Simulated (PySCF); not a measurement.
A geometry optimisation, step by step.

Species: 2,3,3,3-tetrafluoropropene, C₃H₂F₄.
SMILES with atom numbers: `[CH2:1]=[C:2]([F:3])[C:4]([F:5])([F:6])[F:7]` (hydrogens: H8, H9 on C1)

Method: PySCF, PBE0-D3(BJ)/def2-SVP geometry optimisation, gas phase; density fitting, grid level 1; the optimiser is geomeTRIC in internal coordinates, started from a GFN2-xTB structure with every atom displaced at random (about 0.01 Å). The frame can shift and turn from step to step; on so coarse a grid that alone can change the energy by a few meV, and forces under 0.02 eV/Å are noise.

Step 0: E = -13985.8073 eV, largest atomic force 2.953 eV/Å
```
atom  x, y, z in Å  |  force x, y, z in eV/Å
C1      1.214   -0.438   -0.682   -0.576   1.905   1.149
C2      0.422    0.352    0.059    1.444   0.036  -0.337
F3      0.846    1.498    0.598   -0.131  -0.294  -0.153
C4     -0.986    0.081    0.409   -2.880  -0.617   0.216
F5     -1.841    1.040   -0.023    0.991  -0.239   0.172
F6     -1.209   -0.035    1.730    0.655   0.215  -0.455
F7     -1.430   -1.065   -0.145    0.647   0.337   0.063
H8      2.229   -0.132   -0.890    0.366   0.047  -0.039
H9      0.812   -1.318   -1.090   -0.517  -1.390  -0.615
```

Step 1: E = -13985.8736 eV, largest atomic force 1.609 eV/Å
```
atom  x, y, z in Å  |  force x, y, z in eV/Å
C1      0.991   -0.154   -1.026    0.413  -0.498  -0.372
C2      0.398    0.387    0.017   -0.900   0.239   0.114
F3      0.880    1.420    0.687    0.102   0.131   0.056
C4     -0.913   -0.093    0.627    1.601   0.041  -0.158
F5     -1.765    0.895    0.814   -0.380   0.105  -0.112
F6     -0.601   -0.604    1.815   -0.399  -0.270   0.538
F7     -1.455   -1.045   -0.116   -0.367  -0.013  -0.030
H8      1.961    0.222   -1.363   -0.109  -0.019  -0.031
H9      0.556   -1.043   -1.496    0.040   0.284  -0.006
```

Step 2: E = -13985.9152 eV, largest atomic force 0.419 eV/Å
```
atom  x, y, z in Å  |  force x, y, z in eV/Å
C1      1.009   -0.161   -1.028   -0.182  -0.096   0.035
C2      0.406    0.379    0.022   -0.040  -0.082   0.030
F3      0.903    1.422    0.673   -0.008   0.009   0.116
C4     -0.886   -0.104    0.652    0.045  -0.134   0.090
F5     -1.763    0.880    0.771   -0.062   0.411   0.052
F6     -0.673   -0.599    1.878    0.124   0.102  -0.191
F7     -1.457   -1.053   -0.079    0.144  -0.253  -0.170
H8      1.964    0.226   -1.388   -0.040   0.074   0.010
H9      0.547   -1.004   -1.541    0.019  -0.030   0.028
```

Step 3: E = -13985.9249 eV, largest atomic force 0.228 eV/Å
```
atom  x, y, z in Å  |  force x, y, z in eV/Å
C1      0.997   -0.171   -1.025    0.028   0.213   0.076
C2      0.410    0.378    0.030   -0.100  -0.131   0.072
F3      0.897    1.414    0.700    0.091  -0.044  -0.103
C4     -0.878   -0.102    0.647    0.023  -0.083   0.061
F5     -1.750    0.897    0.754   -0.038   0.020   0.013
F6     -0.669   -0.590    1.874   -0.016   0.081  -0.142
F7     -1.428   -1.062   -0.093   -0.014  -0.027   0.031
H8      1.938    0.238   -1.395    0.032  -0.017  -0.033
H9      0.535   -1.016   -1.532   -0.006  -0.011   0.025
```

Step 4: E = -13985.9261 eV, largest atomic force 0.177 eV/Å
```
atom  x, y, z in Å  |  force x, y, z in eV/Å
C1      0.998   -0.162   -1.024   -0.071  -0.069  -0.093
C2      0.404    0.370    0.033    0.160   0.050  -0.059
F3      0.916    1.400    0.693   -0.077   0.031   0.080
C4     -0.886   -0.105    0.647    0.084  -0.006   0.054
F5     -1.754    0.901    0.750   -0.019  -0.103  -0.042
F6     -0.672   -0.581    1.874   -0.050   0.017  -0.003
F7     -1.432   -1.073   -0.085   -0.025   0.092   0.057
H8      1.937    0.249   -1.397    0.002  -0.004   0.031
H9      0.542   -1.011   -1.530   -0.004  -0.007  -0.026
```

Step 5: E = -13985.9285 eV, largest atomic force 0.035 eV/Å
```
atom  x, y, z in Å  |  force x, y, z in eV/Å
C1      0.996   -0.162   -1.028   -0.007   0.000  -0.035
C2      0.409    0.371    0.033    0.017   0.004   0.004
F3      0.913    1.400    0.702   -0.002  -0.004   0.012
C4     -0.882   -0.105    0.648   -0.004  -0.014   0.029
F5     -1.756    0.895    0.742   -0.011   0.000  -0.022
F6     -0.675   -0.575    1.878    0.006   0.013   0.009
F7     -1.428   -1.075   -0.081    0.006   0.002   0.002
H8      1.940    0.243   -1.397   -0.004   0.001   0.003
H9      0.534   -1.006   -1.537    0.000  -0.001  -0.002
```

Step 6: E = -13985.9292 eV, largest atomic force 0.026 eV/Å
```
atom  x, y, z in Å  |  force x, y, z in eV/Å
C1      0.994   -0.160   -1.031   -0.005   0.020  -0.006
C2      0.412    0.368    0.036    0.003  -0.012   0.007
F3      0.918    1.392    0.710    0.011  -0.008  -0.003
C4     -0.880   -0.106    0.649   -0.024   0.004  -0.010
F5     -1.758    0.892    0.729   -0.001   0.001   0.000
F6     -0.679   -0.565    1.885    0.006   0.013   0.004
F7     -1.422   -1.082   -0.075    0.010  -0.018   0.009
H8      1.938    0.245   -1.399   -0.002   0.001  -0.004
H9      0.528   -0.999   -1.545    0.002   0.000   0.003
```

Step 7: E = -13985.9303 eV, largest atomic force 0.070 eV/Å
```
atom  x, y, z in Å  |  force x, y, z in eV/Å
C1      0.989   -0.153   -1.038    0.003   0.027   0.018
C2      0.420    0.359    0.043   -0.023  -0.014   0.013
F3      0.937    1.367    0.734    0.015  -0.007  -0.022
C4     -0.878   -0.108    0.652   -0.049   0.025  -0.043
F5     -1.764    0.886    0.692    0.014  -0.004   0.002
F6     -0.693   -0.532    1.900    0.024  -0.009   0.033
F7     -1.405   -1.105   -0.054    0.014  -0.018   0.002
H8      1.933    0.252   -1.405    0.002   0.000  -0.008
H9      0.513   -0.979   -1.564    0.001   0.000   0.004
```

Step 8: E = -13985.9305 eV, largest atomic force 0.042 eV/Å
```
atom  x, y, z in Å  |  force x, y, z in eV/Å
C1      0.987   -0.151   -1.039   -0.001   0.005   0.004
C2      0.421    0.357    0.045   -0.005  -0.001   0.007
F3      0.943    1.360    0.739    0.003   0.001  -0.009
C4     -0.878   -0.109    0.652   -0.016   0.018  -0.035
F5     -1.766    0.885    0.683    0.007  -0.012   0.011
F6     -0.695   -0.524    1.904    0.008  -0.001   0.014
F7     -1.400   -1.111   -0.049    0.004  -0.012   0.009
H8      1.932    0.254   -1.406   -0.001   0.001  -0.002
H9      0.509   -0.974   -1.568    0.001   0.000   0.002
```

Step 9: E = -13985.9306 eV, largest atomic force under 0.02 eV/Å
```
atom  x, y, z in Å  |  force x, y, z in eV/Å
C1      0.987   -0.150   -1.039   -0.002   0.001  -0.001
C2      0.421    0.356    0.045   -0.003   0.000   0.000
F3      0.944    1.358    0.739   -0.005   0.004  -0.006
C4     -0.879   -0.109    0.651   -0.002   0.005  -0.006
F5     -1.766    0.885    0.682    0.000  -0.006   0.001
F6     -0.696   -0.522    1.905    0.007  -0.002   0.008
F7     -1.400   -1.113   -0.048    0.004  -0.002   0.005
H8      1.931    0.255   -1.406    0.001  -0.001  -0.001
H9      0.509   -0.973   -1.569    0.000   0.001   0.000
```

Problem. Summarise the path.

Solution. The energy falls by 0.1232 eV from step 0 to step 9; nine tenths of that is first reached at step 3. It falls at every step. The largest force goes from 2.953 to under 0.02 eV/Å. Among the bonds C1–H9 changes most, from 1.050 to 1.089 Å; the atoms move by 0.025 Å rms after alignment.

Problem. Follow the three bonds and two angles with the largest change from start to end.

Solution. 
```csv
step,E above end (eV),largest force (eV/Å),C1–H9 (Å),C2–C4 (Å),C4–F5 (Å),C2–C4–F6 (°),F5–C4–F7 (°)
0,0.1232,2.953,1.050,1.476,1.356,114.0,105.2
1,0.0569,1.609,1.096,1.524,1.318,106.1,110.7
2,0.0153,0.419,1.089,1.516,1.324,111.2,107.2
3,0.0057,0.228,1.089,1.507,1.330,111.0,108.4
4,0.0044,0.177,1.089,1.506,1.332,110.5,108.9
5,0.0021,0.035,1.089,1.507,1.331,110.8,108.4
6,0.0013,0.026,1.089,1.507,1.332,110.9,108.3
7,0.0002,0.070,1.089,1.507,1.333,110.9,108.2
8,0.0000,0.042,1.089,1.507,1.333,110.9,108.2
9,0.0000,under 0.02,1.089,1.507,1.332,110.8,108.3
```

The cost below is that of the whole optimisation. Hardware: one thread of an Arm Neoverse N1, shared host with 64 logical CPUs at a one-minute load of 60. Cost: 68 s of wall time, 0.45 GiB resident at most.
